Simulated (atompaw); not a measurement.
Building the PAW (atompaw) potential for Li (LDA (PW92), non-relativistic).

atompaw 4.2.0.5 was run on this input:

```
Li 3
LDA-PW loggrid 1500 logderivrange -2 5 176
2 2 0 0 0 0
2 0 0
2 1 1
0 0 0
c
v
v
1
3.00 2.70 2.55 2.85
y
2.9
n
y
4
n
custom rrkj vanderbiltortho sinc
2 0.5 vpsmatchnc
2.30
3.00
3.00
3.00
PWSCFOUT
UPFDX 0.0125d0 UPFXMIN -7.d0 UPFZMESH 3.d0
END
```

Command:

```bash
atompaw < Li.input > Li.log
```

The program printed (summary file):

```
Completed calculations for Li (AE)

 Exchange-correlation type: LDA, Perdew-Wang correlation

 Radial integration grid is logarithmic
 r0 =   2.3230853E-03 h =   6.9692560E-03   n =      1500 rmax =   8.0000000E+01

 Non-relativistic calculation

 AEatom converged in  29 iterations
   nz     =   3.00
   delta  =       7.624271156266E-17

 All Electron Orbital energies:
  n  l      occupancy      energy
  1  0      2.0000000E+00 -3.8624755E+00
  2  0      0.0000000E+00 -2.4559545E-01
  2  1      1.0000000E+00 -1.1624348E-01

 Total energy
   Total                    :      -14.54042579537179

 ---
 Completed calculations for Li (SC)

 Exchange-correlation type: LDA, Perdew-Wang correlation

 Radial integration grid is logarithmic
 r0 =   2.3230853E-03 h =   6.9692560E-03   n =      1500 rmax =   8.0000000E+01

 Non-relativistic calculation

 SCatom converged in   1 iterations
   nz     =   3.00
   delta  =       3.578223464305E-18

 Valence Electron Orbital energies:
  n  l      occupancy      energy
   2  0      0.0000000E+00 -2.4559545E-01
   2  1      1.0000000E+00 -1.1624348E-01

 Total energy
   Total                    :      -14.54042579532143
   Valence                  :       -3.30805023876182

 PAW parameters:
       lmax =            1
         rc =    3.0004496019213001
        irc =         1029
   rc_shape =    2.7023938199339002
    rc_vloc =    2.5557216787056558
    rc_core =    2.8574757893695564
   Vloc: VPS match (norm-conservation) with l= 2;e=   5.0000E-01
   Projector type: RRKJ pseudization + Vanderbilt ortho.
   Sinc^2 compensation charge shape zeroed at   2.7024E+00

 Number of basis functions     4
 No.   n  nodes  l      Energy         Cp coeff         Occ
  1    2    1    0   -0.2455954E+00 -0.7432321E+02  0.0000000E+00
  2  999    2    0    0.2900000E+01 -0.9767724E+00  0.0000000E+00
  3    2    0    1   -0.1162435E+00  0.2812953E+02  0.1000000E+01
  4  999    1    1    0.4000000E+01 -0.4265556E-01  0.0000000E+00

 Eigenvalues of overlap operator (in the basis of projectors):
    1        7.86099518E-02
    2        4.71831605E-01
    3        2.45690200E+01
    4        7.43130042E+01

 Orbital leakage outside PAW augmentation regions
   orb  is_core?  %out_of_sphere
   1 0    T           0.01
   2 0    F          66.40
   2 1    F          78.03

 Summary of PAW energies
   Total valence energy     :     -3.30805023764870
   Smooth energy            :      0.40622156614610
   One center               :     -3.71427180379480
   Smooth kinetic           :      0.26523028440613
   Vloc energy              :     -0.02111642510337
   Smooth exch-corr         :     -0.17003951470765
   One-center xc            :     -3.07526924877308
```

The run took about 0.47 s on one core of a shared server CPU.
